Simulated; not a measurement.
A set of 12 reactions (ligand exchange), with CCSD(T)/CBS values in kJ/mol:

| reaction | ΔE |
| --- | --- |
| `[NH2][W](=[O])(=[O])[F]` + HCl → `[O]=[W](=[O])([F])[Cl]` + NH₃ | -39.8 |
| `C[SiH2][SiH2]C=N` + `C[NH][AlH2]` → `C[SiH2][N](C)[AlH2]` + `N=C[SiH3]` | -47.7 |
| `[F][Sc]([Cl])[Cl]` + HCl → `[Cl][Sc]([Cl])[Cl]` + H–F | 6.5 |
| `CBCS` + `N[SiH](O)F` → `CBO[SiH](N)F` + CH₃SH | -113.2 |
| `[NH2][Ga]([Br])[Br]` + HCl → `[Cl][Ga]([Br])[Br]` + NH₃ | -61.9 |
| `C=C[SiH2]C=N` + `N[SiH3]` → `C=C[SiH2]N[SiH3]` + `C=N` | -74.8 |
| `O=CB(S)Cl` + H–F → `FB(S)Cl` + `C=O` | -129.2 |
| `C[Se][AlH][OH]` + `[SiH3][SeH]` → `C[Se][Se][SiH3]` + `[OH][AlH2]` | 101.5 |
| `[SiH3]/C=C/Cl` + `COB(O)O` → `COB(O)O[SiH3]` + `C=CCl` | -71.1 |
| `F[SiH](Cl)I` + `[NH2][GeH2][Cl]` → `F[SiH](Cl)[NH][GeH2][Cl]` + HI | 1.8 |
| `[SiH3][SiH]1[CH2][AlH]1` + `OC(S)S` → `OC(S)S[SiH3]` + `[CH2]1[AlH][SiH2]1` | -42.8 |
| `N[SiH2][GeH2][SH]` + `[OH][SnH3]` → `N[SiH2][O][SnH3]` + `[SH][GeH3]` | -117.9 |

Isolated molecules relaxed with PBE0-D4/def2-TZVP; ΔE leaves out vibrations. CCSD(T)/CBS is the MP2 limit (def2-TZVPP, def2-QZVPP) plus CCSD(T) − MP2 in def2-TZVPP, frozen cores. This one scheme is used for every species. Functionals use def2-TZVPP. B3LYP here is the variant with VWN-RPA as its local correlation; programs differ in this. Elements past krypton have def2 core potentials. For Br, Ga, Ge, I, Sc, Se, Sn, W outer-core shells are correlated without core-valence functions, which leaves a few kJ/mol of doubt a bond. Scalar relativity is left out up to krypton. One conformer a species, not always the lowest. Close contacts that the SMILES don't draw, and that count in the energies: S···B 2.15 Å in `CBCS`.

Give the mean, mean absolute and largest difference (level minus CCSD(T)/CBS, kJ/mol) for: PBE-D4, r2SCAN-D4, PBE0-D4, ωB97X-V, B2PLYP, PBE, r2SCAN, PBE0, B3LYP, HF/def2-TZVPP, SCS-MP2/def2-TZVPP, HF/def2-QZVPP, SCS-MP2/def2-QZVPP, MP2/CBS(def2). (An estimate is asked.)

Computed: 
| level | mean | mean absolute | largest |
| --- | --- | --- | --- |
| PBE-D4 | 8.5 | 11.6 | 23.1 |
| r2SCAN-D4 | 1.9 | 5.2 | 10.6 |
| PBE0-D4 | 4.9 | 7.1 | 15.2 |
| ωB97X-V | 0.2 | 4.4 | 15.6 |
| B2PLYP | -1.8 | 4.0 | -11.9 |
| PBE | 9.3 | 11.8 | 24.1 |
| r2SCAN | 2.2 | 5.7 | 11.2 |
| PBE0 | 5.7 | 8.1 | 16.4 |
| B3LYP | -0.1 | 6.7 | -15.4 |
| HF/def2-TZVPP | -12.0 | 14.7 | -45.7 |
| SCS-MP2/def2-TZVPP | -4.0 | 5.1 | -8.3 |
| HF/def2-QZVPP | -12.8 | 15.2 | -47.4 |
| SCS-MP2/def2-QZVPP | -4.1 | 4.7 | -9.2 |
| MP2/CBS(def2) | -1.8 | 4.8 | -14.0 |

The largest T1 diagnostic in the set is 0.022, for `[O]=[W](=[O])([F])[Cl]` (customary mark 0.02).

CCSD(T)/CBS is a level of theory with its own doubt, and the functionals carry their triple-zeta basis error, so these figures describe this set and don't rank the functionals.

Wall times of runs on species here (2 to 15 atoms): PBE-D4/def2-TZVPP single point (44 runs), 0.2 to 5.5 s each on 2 to 4 threads, plus one NVIDIA H100 GPU for 3 of the runs; wB97X-V/def2-TZVPP single point (44 runs), 0.4 to 14 s each on 2 to 4 threads, plus one NVIDIA H100 GPU for 3 of the runs; MP2/def2-QZVPP single point (32 runs), 3.4 to 53 s each on 2 to 4 threads, plus one NVIDIA H100 GPU for 4 of the runs; PBE0-D4/def2-TZVP vibrational analysis (35 runs), 1.2 s to 3.8 min each on 2 to 4 threads, plus one NVIDIA H100 GPU for one of the runs. They ran on various AMD EPYC, Arm Neoverse and Intel Xeon processors (where recorded). Some hosts and some GPUs were shared, so the times are rough. The program was a development build.
